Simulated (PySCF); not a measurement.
Calculation: M06-2X/def2-TZVP // PBE0-D3(BJ)/def2-SVP run with PySCF. Isolated molecules, 0 K electronic values unless said otherwise. One relaxed conformer stands for a flexible species; it need not be the lowest. Excitations are Tamm–Dancoff values on a coarser integration grid. The basis has no diffuse functions, so Rydberg states are missing or too high.

Reference species: [Al(CH3)3(NH3)] (neutral, multiplicity 1).

| Item | Result |
|---|---|
| T1 excitation (TDA) | 5.99 eV |
| S1 excitation (TDA) | 6.12 eV |

Changed species: [Al(CH3)3(CH3OH)] (adduct with CH3OH; the reference has adduct with NH3).

Task: Give the shifts of the T1 excitation (TDA) and S1 excitation (TDA).

Result: the T1 excitation (TDA) goes up by 0.11 eV, to 6.10 eV; the S1 excitation (TDA) rises by 0.13 eV, to 6.25 eV.
